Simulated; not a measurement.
Species: neutral thallium. Configuration: [Xe] 4f14 5d8 6s2 6p1 6d2 (not the ground configuration). All-electron calculation, scalar-relativistic Kohn-Sham, BLYP, spin-polarised, spherical densities, finite nucleus; open shells are filled with parallel spins first (spin-orbit coupling, left out, can overturn this in heavy ions); Fermi nuclear charge, rms radius 5.4759 fm. Program: a radial shooting solver on a logarithmic mesh with Libxc functionals.

Normalised radial functions P(r) = r R(r), r in bohr:

```
   r/bohr * 5d up, o 6s down (the largest magnitude, 0.962, reaches the edge; | marks zero, & curves that meet)
 0.001965                             * o
 0.003227                             * o
 0.005299                             * o
 0.008702                             * o
  0.01429                             *o
  0.02347                            o|*
  0.03823                         o   |  *
  0.06277                           o |      *
   0.1031                             |   o    *
   0.1693                             |  &
    0.278                 *    o      |
   0.4565                      *      |o
   0.7496                             |          o      *
    1.221                    o        |                          *
    2.005       o                     |            *
    3.293                  o          | *
    5.407                            o*
     8.88                             &
    14.58                             &
```

5d up: eigenvalue -30.826 eV, 2 radial nodes at r = 0.186, 0.534 bohr, <r> = 1.30 bohr, 90 % of the charge inside 1.96 bohr. 6s down: eigenvalue -18.265 eV, 5 radial nodes at r = 0.0190, 0.0767, 0.197, 0.445, 1.03 bohr, <r> = 2.19 bohr, 90 % of the charge inside 3.17 bohr.

Run time: the calculation behind this took 0.44 s of wall time on one thread of Arm Neoverse N1. The host was shared with other jobs.
